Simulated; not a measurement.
Program: an electronic-structure code.

Input file:

```yaml
crystal:
  periodic: [false, false, false]
  atoms:
    - { symbol: Al, position_ang: [-0.208575, -0.343852, -0.163175] }
    - { symbol: O, position_ang: [-0.947553, -0.397529, 1.384425] }
    - { symbol: Si, position_ang: [-1.367797, -0.436359, 3.043128] }
    - { symbol: H, position_ang: [-2.636845, -1.249572, 3.226003] }
    - { symbol: H, position_ang: [-0.262419, -1.066137, 3.872364] }
    - { symbol: H, position_ang: [-1.612514, 0.973296, 3.551937] }
    - { symbol: O, position_ang: [1.527876, -0.285618, -0.280091] }
    - { symbol: H, position_ang: [2.093019, -0.252065, -1.072177] }
    - { symbol: O, position_ang: [-1.12163, -0.346506, -1.647223] }
    - { symbol: H, position_ang: [-2.076363, -0.374958, -1.828591] }
basis:
  gaussian: { orbitals: "6-31G" }
hamiltonian:
  xc: revpbe
md:
  timestep: 2.5
  n_steps: 25
  ensemble: nve
  temperature: 700.0
  initial_velocities: maxwell_boltzmann
  seed: 732066
  friction: 0.01
```

Run as:

```bash
$ dft run input.yaml --threads 1 --pin off --max-ram 2048MiB --backend cpu --events-out ev --progress --plain --runs-dir out
```

**Question.** What happens when this is run?

**Answer.** The program refused the input.

```
Error: invalid value for `md.friction`: only applies to ensemble: nvt_langevin or npt_langevin — drop it or switch ensemble
```

Timing: the revPBE/6-31G dynamics run behind this (10 atoms in its input) lasted 0.03 s of wall time on one thread of Arm Neoverse V1. The host was shared, and the program was a development build.
